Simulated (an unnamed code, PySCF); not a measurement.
CH5GaO2, SMILES C[O][GaH][OH]. Atoms are numbered in the order given.

```xyz
9

Ga    -0.3713     0.5579     0.0000
H     -1.6152     1.4803     0.0000
O      1.3391     1.0661     0.0000
H      1.4792     2.0176     0.0000
O     -0.5605    -1.2041     0.0000
C      0.4991    -2.1190     0.0000
H      0.4401    -2.7713     0.8899
H      0.4401    -2.7713    -0.8899
H      1.4933    -1.6370     0.0000
```

Geometry optimised at PBE0-D3(BJ)/def2-SVP. The structure was generated by enumeration; whether it is a known compound was not checked. One conformer was computed; it need not be the lowest.

Two levels are set side by side: PBE-D3(BJ)/def2-SVP (unnamed code) and PBE0-D3(BJ)/def2-SVP (unnamed code). Each level has its own optimised geometry; the coordinates shown are those of the second. Frequencies come from the Hessian of PySCF at each geometry. Differences are taken from unrounded values.

| quantity | PBE0-D3(BJ) | PBE-D3(BJ) | PBE-D3(BJ) minus PBE0-D3(BJ) |
|---|---|---|---|
| mean bond length (Å) | 1.348 | 1.361 | 0.013 |
| bond Ga1–O3 (Å) | 1.784 | 1.806 | 0.022 |
| bond Ga1–O5 (Å) | 1.772 | 1.793 | 0.021 |
| bond O5–C6 (Å) | 1.400 | 1.415 | 0.015 |
| bond Ga1–H2 (Å) | 1.549 | 1.559 | 0.010 |
| bond O3–H4 (Å) | 0.962 | 0.974 | 0.013 |
| bond C6–H7 (Å) | 1.105 | 1.114 | 0.009 |
| bond C6–H8 (Å) | 1.105 | 1.114 | 0.009 |
| bond C6–H9 (Å) | 1.105 | 1.113 | 0.009 |
| highest harmonic wavenumber (cm⁻¹) | 3926 | 3742 | -183 |
| mean harmonic wavenumber (cm⁻¹) | 1301 | 1252 | -49 |
| zero-point energy (kcal/mol) | 39.07 | 37.59 | -1.48 |

Exact exchange shortens and stiffens bonds; PBE has none. Differences between two approximate levels are no errors against the true value.
